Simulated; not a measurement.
Two structures, one formula

The two ends of one reaction step of CH9AlAsN, closed shell (PBE0-D4/def2-TZVP).

A:

Al1  (-0.654, 0.693, 0.364)
H2  (-2.007, 0.922, -0.437)
C3  (1.094, 1.329, -0.226)
N4  (-0.819, -0.032, 1.976)
H5  (-0.835, -1.016, -2.170)
As6  (-0.165, -2.275, -1.639)
H7  (1.195, 1.292, -1.314)
H8  (1.912, 0.745, 0.206)
H9  (1.246, 2.371, 0.075)
H10  (-0.062, -0.217, 2.613)
H11  (-1.693, -0.326, 2.382)
H12  (-0.419, -1.868, -0.188)
H13  (1.207, -1.618, -1.643)
(Å)

B:

| atom | x (Å) | y (Å) | z (Å) |
| --- | --- | --- | --- |
| Al1 | 0.1330 | -0.2105 | 0.1874 |
| H2 | -2.1564 | 1.0863 | -0.7240 |
| C3 | 1.2512 | 1.3109 | -0.2992 |
| N4 | -0.7637 | -0.2000 | 1.7155 |
| H5 | -1.9271 | 1.1146 | -1.4363 |
| As6 | -0.1257 | -2.1596 | -1.2563 |
| H7 | 1.1504 | 1.5593 | -1.3597 |
| H8 | 2.3087 | 1.0871 | -0.1254 |
| H9 | 1.0042 | 2.2046 | 0.2806 |
| H10 | -0.7653 | 0.5599 | 2.3770 |
| H11 | -1.3168 | -0.9653 | 2.0652 |
| H12 | -0.1811 | -3.0948 | -0.0549 |
| H13 | 1.3886 | -2.2926 | -1.3699 |

Computed with an electronic-structure code (basis: def2-TZVPP); correlated methods freeze the cores. Filled d shells of the heavier atoms are correlated. The def2 sets are not built for correlating such inner shells, so the correlated values are less sure here. B3LYP uses VWN-RPA correlation.

Task: Which structure is lower at CCSD(T), and by how much? (To be estimated.)

Result: By the calculation: B, by 35.3 kJ/mol (electronic energy, against the other). By their contacts, A is a complex of CH₆AlN ([CH3][AlH][NH2]) + AsH₃ and B is a complex of CH₇AlAsN ([CH3][Al]([NH2])[AsH2]) + H₂.

All methods give the same order:

```csv
method,E(B) − E(A) (kJ/mol)
SPW92,-31.3
PBE-D4,-38.6
BLYP-D4,-32.8
r2SCAN-D4,-38.6
B97M-V,-16.2
PBE0-D4,-37.9
B3LYP-D4,-32.3
r2SCAN0-D4,-38.2
BHLYP-D4,-30.4
CAM-B3LYP-D4,-27.7
wB97X-V,-31.3
wB97M-V,-32.2
B2PLYP,-34.9
PBE-QIDH,-39.6
RPA on PBE,-31.1
HF,-23.1
MP2,-43.3
CCSD,-32.4
CCSD(T),-35.3
```

No T1 diagnostic of these runs exceeds 0.012.

Labels in which every atom is bracketed show which atoms are joined, not bond orders.

For scale, one of the runs: CCSD(T)/def2-TZVPP, 278 basis functions, launched by `dft run in.yaml --threads 8 --pin off --events-out ev --progress --plain --max-ram 19148MiB`. Hardware: 8 CPU threads of an AMD EPYC 7B13, shared host. Wall time 100 s; peak host memory 7.7 GiB.
